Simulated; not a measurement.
Reaction (substitution at a C–B bond): `BCOC#N` + NH₃ → `N#COCN` + BH₃

Computed with an electronic-structure code on PBE0-D4/def2-TZVP structures; ΔE is electronic, products minus reactants. CBS: MP2 limit from def2 TZ/QZ plus the TZ coupled-cluster correction, frozen cores. This one scheme is used for every species. DFT in def2-TZVPP. B3LYP here is the variant with VWN-RPA as its local correlation; programs differ in this. One conformer a species, not always the lowest.

`BCOC#N`:

Cartesian coordinates in Å:
```
B -1.313 0.949 0.079
C -0.278 -0.198 -0.003
O 1.095 0.281 -0.013
C 1.988 -0.634 -0.080
N 2.814 -1.439 -0.139
H -2.464 0.634 0.091
H -0.984 2.093 0.127
H -0.408 -0.886 0.844
H -0.451 -0.800 -0.906
```

NH₃:

Cartesian coordinates in Å:
```
N -0.218 -0.173 0.043
H -0.139 0.522 0.775
H 0.660 -0.677 0.015
H -0.302 0.327 -0.833
```

`N#COCN`:

Cartesian coordinates in Å:
```
N -2.345 -0.820 -1.753
C -1.318 -0.796 -1.223
O -0.181 -0.775 -0.641
C 0.017 0.396 0.290
N 1.267 0.353 0.883
H -0.784 0.321 1.026
H -0.107 1.284 -0.329
H 2.039 0.465 0.244
H 1.411 -0.429 1.503
```

BH₃:

Z-matrix (Å, degrees):
```
B
H 1 1.193
H 1 1.193 2 120.0
H 1 1.193 2 120.0 3 180.0
```

| level | ΔE (kcal/mol) |
| --- | --- |
| r2SCAN-D4 | 10.2 |
| r2SCAN0-D4 | 10.3 |
| CAM-B3LYP-D4 | 9.8 |
| ωB97X-V | 9.6 |
| B3LYP | 9.8 |
| RPA@PBE/def2-TZVPP | 8.7 |
| HF/def2-SVP | 6.0 |
| MP2/def2-QZVPP | 10.6 |

(1) What does CCSD(T)/CBS give? (Best estimate.)

(2) What do rigid-rotor, harmonic-oscillator terms from PBE0-D4/def2-TZVP frequencies (298.15 K, 1 bar) make of the CCSD(T)/CBS value? (Estimate.)

Largest T1 diagnostic among the species: 0.014.

Answers

(1) The calculation gave: +11.0 kcal/mol. The listed levels differ from it by -0.8, -0.7, -1.2, -1.4, -1.2, -2.3, -5.0, -0.4 kcal/mol.

(2) Computed: ΔZPE = -0.1 kcal/mol, ΔH = +10.6 kcal/mol, ΔS = -8 J/(mol·K), ΔG = +11.2 kcal/mol.

In def2-TZVPP, CCSD(T) changes the Hartree–Fock value by +1.7 kcal/mol (the triples alone add −0.2 kcal/mol) and MP2 changes it by +1.7 kcal/mol. Leaving LDA and LC-ωPBE aside and taking each functional with its dispersion term where it has one, the values, not all of them listed here, spread over 1.9 kcal/mol, from BLYP-D4 to B97M-V.

CCSD(T)/CBS has its own doubt, a few kJ/mol and more with outer-core shells, so smaller differences from it don't rank the levels.

Wall-clock times of runs on species here (4 to 9 atoms): BLYP-D4/def2-TZVPP single point (4 runs), 0.46 to 3.9 s each; CCSD(T)/def2-SVP single point (4 runs), 0.3 to 11 s each; r2SCAN0-D4/def2-TZVPP single point (4 runs), 0.7 to 7.5 s each; wB97X-V/def2-TZVPP single point (4 runs), 1.3 to 12 s each; PBE0-D4/def2-TZVP relaxation (4 runs), 2 to 50 s each; PBE0-D4/def2-TZVP vibrational analysis (4 runs), 3.5 s to 4.3 min each. They ran on 2 threads of various AMD EPYC and Arm Neoverse processors (where recorded). Some hosts were shared, and the program was a development build.
